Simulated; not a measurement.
Reactions of trimethylarsine, C$_{3}$H$_{9}$As.

Isolated molecules relaxed with PBE0-D4/def2-TZVP; ΔE leaves out vibrations. CBS: MP2 limit from def2 TZ/QZ plus the TZ coupled-cluster correction, frozen cores. This one scheme is used for every species. Functionals use def2-TZVPP. For As outer-core shells are correlated without core-valence functions, which leaves a few kJ/mol of doubt a bond. Scalar relativity is left out up to krypton. Each species was taken in one conformer, which may not be the lowest.

| reaction | CCSD(T)/CBS(def2) (kJ/mol) |
| --- | --- |
| `C[As](C)C` + `CN[SiH]([SiH3])Cl` → `CN(C)[SiH]([SiH3])Cl` + `C[AsH]C` | 49 |
| `C[As](C)C` + `[SiH3]OBO[SiH3]` → `CB(O[SiH3])O[SiH3]` + `C[AsH]C` | ? |
| `C[As](C)C` + `N=C(O)Cl` → `C/N=C(/O)Cl` + `C[AsH]C` | 47 |
| `C[As](C)C` + `O[SiH](O)[SiH3]` → `CO[SiH](O)[SiH3]` + `C[AsH]C` | 79 |

**Question.** Fill in the missing values. (Best estimate.)

**Answer.** The program gave: `C[As](C)C` + `[SiH3]OBO[SiH3]` → `CB(O[SiH3])O[SiH3]` + `C[AsH]C`: -14.8 kJ/mol.

Largest T1 diagnostic: 0.013, for `N=C(O)Cl`.

Wall times of runs on species here: PBE0-D4/def2-TZVP vibrational analysis (9 runs), 58 s to 9.1 min each. They ran on 2 to 8 threads of various AMD EPYC, Arm Neoverse and Intel Xeon processors (where recorded), plus one NVIDIA H100 GPU for one of the runs. Some shared hosts and GPUs; development build.
